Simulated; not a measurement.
def2 core potentials replace the inner electrons of Sn.

B3LYP has the VWN-RPA correlation part, as in Gaussian. 

## adamantane-like cage (HSn)3(Sn)O6, radical (charge 0, multiplicity 2)

Level of theory: the program with B3LYP-D3(BJ)/def2-SVP.

| Item | Value |
|---|---|
| highest occupied spin orbital | -6.97 eV |
| dipole moment | 0.13 D |
| total energy | -35658.39 eV |
| cost | very roughly 29 core-seconds |

```xyz
13

Sn     1.4043     1.3952     1.3976
Sn     1.3757    -1.0479    -1.0447
Sn    -1.0407     1.3825    -1.0431
Sn    -1.0456    -1.0405     1.3808
O      2.4073     0.1585     0.1633
O      0.1725     2.4061     0.1649
O      0.1681     0.1652     2.4064
O     -2.0626     0.1742     0.1700
O      0.1623    -2.0637     0.1683
O      0.1668     0.1672    -2.0634
H      2.3477    -2.0356    -2.0301
H     -2.0234     2.3608    -2.0271
H     -2.0323    -2.0222     2.3575
```
Charge 0, spin multiplicity 2.
